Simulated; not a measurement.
Results of a calculation; reference values are marked as such.
Ionisation of Lr+, [Rn] 5f14 7s2, to Lr2+, [Rn] 5f14 7s1, under several functionals. Scalar-relativistic Kohn-Sham, spin-unpolarised, spherical densities, finite nucleus; a radial shooting solver on a logarithmic mesh with Libxc functionals. Known Delta-SCF values: PBEsol 14.803 eV; OLYP 14.354 eV. What does HCTH/407 give, and what is its highest occupied eigenvalue?

Answer. 14.702 eV by Delta-SCF; the 7s eigenvalue is -11.389 eV. NIST: 14.54 eV (theoretical).

Beside tabulated values, note that spin-unpolarised runs miss the spin-polarisation part of the exchange energy of open shells, and scalar-relativistic runs lack spin-orbit coupling.

Cost: 16 timed runs behind this took 0.28 to 0.32 s of wall time each (median 0.3 s), on one thread (processor not recorded).
